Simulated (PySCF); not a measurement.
## Correlation energy of Ra⁴³⁺ (radium, charge +43)

[Kr] 4d9, 2D determinant. All numbers are calculated (PySCF 2.14, scalar relativity by spin-free X2C-1e, in an even-tempered Gaussian basis (18 s from 4.7 bohr⁻², ratio 2.5; 14 p from 6.1 bohr⁻², ratio 2.5; 9 d from 6.1 bohr⁻², ratio 2.5; 4 f from 31 bohr⁻², ratio 2.7; 3 g from 47 bohr⁻², ratio 2.7)). Frozen: [Ar] 3d10; 17 electrons correlated; the 41 highest virtual orbitals of each spin left out.

```
  level  correlation energy (mhartree)
   CCSD                        -398.84
    (T)                          -0.84
CCSD(T)                        -399.68
```

Diagnostics: T1 = 0.00034, D1 = 0.0008, largest double amplitude 0.008.

Spin-orbit coupling, absent here, splits the open shell strongly.

Cost of the coupled-cluster step: roughly 110 core-seconds, for 17 correlated electrons.

At this charge the one-electron X2C treatment keeps the bare 1/r₁₂, with no two-electron picture change or Breit term. The effect here is smaller than on the frozen 1s shell; and a scalar Hamiltonian misses the large spin-orbit splitting of the p shells, which matters for ns² → np² pairs.
